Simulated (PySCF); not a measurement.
BiF₂, charge -1, singlet, at a GFN2-xTB geometry of the parent state (such geometries of metal compounds can be far from the true shape) (a state made from the parent by changing its charge) (core potentials on Bi) (in this run its highest filled SCF level lies above zero, so its values depend strongly on the basis, on diffuse functions most of all); R2SCAN/def2-SVP (PySCF).

Input for PySCF:
```python
from pyscf import gto, scf, dft

mol = gto.M(
    atom='''
Bi    0.216769    0.097440    0.087845
F    -1.134295    0.716721   -1.365955
F    -0.864801   -1.615338    0.555832
''',
    basis='def2-svp',
    ecp={'Bi': 'def2-svp'},
    charge=-1,
    spin=0,
    verbose=4,
)

mf = dft.RKS(mol)
mf.xc = 'r2scan'
mf.kernel()
```

Output, abridged:

```
PySCF version 2.14.0

[INPUT] verbose = 4
[INPUT] num. atoms = 3
[INPUT] num. electrons = 42
[INPUT] charge = -1
[INPUT] spin (= nelec alpha-beta = 2S) = 0
[INPUT] symmetry False subgroup None
[INPUT] Mole.unit = angstrom
[INPUT] Symbol           X                Y                Z      unit          X                Y                Z       unit  Magmom
[INPUT]  1 Bi     0.216769000000   0.097440000000   0.087845000000 AA    0.409634042296   0.184134913578   0.166002991412 Bohr   0.0
[INPUT]  2 F     -1.134295000000   0.716721000000  -1.365955000000 AA   -2.143506894464   1.354406397724  -2.581280848480 Bohr   0.0
[INPUT]  3 F     -0.864801000000  -1.615338000000   0.555832000000 AA   -1.634237042250  -3.052546418603   1.050370251269 Bohr   0.0

nuclear repulsion = 119.503408945941
number of shells = 22
number of NR pGTOs = 109
number of NR cGTOs = 54
basis = def2-svp
ecp = {'Bi': 'def2-svp'}

******** <class 'pyscf.dft.rks.RKS'> ********
method = RKS
initial guess = minao
damping factor = 0
level_shift factor = 0
DIIS = <class 'pyscf.scf.diis.CDIIS'>
diis_start_cycle = 1
diis_space = 8
diis_damp = 0
SCF conv_tol = 1e-09
SCF conv_tol_grad = None
SCF max_cycles = 50
direct_scf = True
direct_scf_tol = 1e-13
XC library pyscf.dft.libxc version 7.1.2
    S. Lehtola, C. Steigemann, M. J. T. Oliveira, and M. A. L. Marques,  SoftwareX 7, 1–5 (2018)
XC functionals = r2scan
    J. W. Furness, A. D. Kaplan, J. Ning, J. P. Perdew, and J. Sun,  J. Phys. Chem. Lett. 11, 8208–8215 (2020)
    J. W. Furness, A. D. Kaplan, J. Ning, J. P. Perdew, and J. Sun,  J. Phys. Chem. Lett. 11, 9248–9248 (2020)
    J. W. Furness, A. D. Kaplan, J. Ning, J. P. Perdew, and J. Sun,  J. Phys. Chem. Lett. 11, 8208–8215 (2020)
    J. W. Furness, A. D. Kaplan, J. Ning, J. P. Perdew, and J. Sun,  J. Phys. Chem. Lett. 11, 9248–9248 (2020)
radial grids:
    Treutler-Ahlrichs [JCP 102, 346 (1995); DOI:10.1063/1.469408] (M4) radial grids

becke partition: Becke, JCP 88, 2547 (1988); DOI:10.1063/1.454033
pruning grids: <function nwchem_prune>
grids dens level: 3
symmetrized grids: False
atomic radii adjust function: <function treutler_atomic_radii_adjust>
small_rho_cutoff = 0
Set gradient conv threshold to 3.16228e-05
Initial guess from minao.
tot grids = 51968
init E= -387.637235840418
  HOMO = -0.788465672655885  LUMO = -0.704511370980789  gap/eV = 2.28451
cycle= 1 E= -413.285648954746  delta_E= -25.6  |g|= 1.93  |ddm|=   13
  HOMO = 0.282633139029333  LUMO = 0.316372244091988  gap/eV = 0.91809
cycle= 2 E= -413.425503465545  delta_E= -0.14  |g|= 1.99  |ddm|= 6.68
  HOMO = 0.112631831479675  LUMO = 0.174186614164696  gap/eV = 1.67499
cycle= 3 E= -414.193257162631  delta_E= -0.768  |g|= 0.447  |ddm|= 2.87
  HOMO = 0.0844746196937081  LUMO = 0.146519687372112  gap/eV = 1.68833
cycle= 4 E= -414.205203779249  delta_E= -0.0119  |g|= 0.317  |ddm|= 0.475
  HOMO = 0.0783196562289561  LUMO = 0.14524761371897  gap/eV = 1.82120
cycle= 5 E= -414.224186927821  delta_E= -0.019  |g|= 0.0445  |ddm|= 0.289
  HOMO = 0.0786548811447574  LUMO = 0.145845678682692  gap/eV = 1.82835
cycle= 6 E= -414.224723163829  delta_E= -0.000536  |g|= 0.0041  |ddm|= 0.0537
  HOMO = 0.0784034209328972  LUMO = 0.145450949078675  gap/eV = 1.82446
cycle= 7 E= -414.22472762768  delta_E= -4.46e-06  |g|= 0.000747  |ddm|= 0.00658
  HOMO = 0.0783339903593863  LUMO = 0.145393894852427  gap/eV = 1.82479
cycle= 8 E= -414.224727757731  delta_E= -1.3e-07  |g|= 0.000139  |ddm|= 0.001
  HOMO = 0.0783371847800609  LUMO = 0.145400014775764  gap/eV = 1.82487
cycle= 9 E= -414.224727760105  delta_E= -2.37e-09  |g|= 9.73e-05  |ddm|= 0.000156
  HOMO = 0.0783379230868775  LUMO = 0.145400945155448  gap/eV = 1.82488
cycle= 10 E= -414.224727761954  delta_E= -1.85e-09  |g|= 3.45e-06  |ddm|= 7.57e-05
  HOMO = 0.0783390522768386  LUMO = 0.145402000189161  gap/eV = 1.82488
cycle= 11 E= -414.224727761956  delta_E= -2.16e-12  |g|= 2.4e-06  |ddm|= 1.13e-05
  HOMO = 0.0783386019607164  LUMO = 0.145401616910721  gap/eV = 1.82488
Extra cycle  E= -414.224727761955  delta_E= 5.68e-13  |g|= 3.93e-06  |ddm|= 8.52e-06
converged SCF energy = -414.224727761955
```
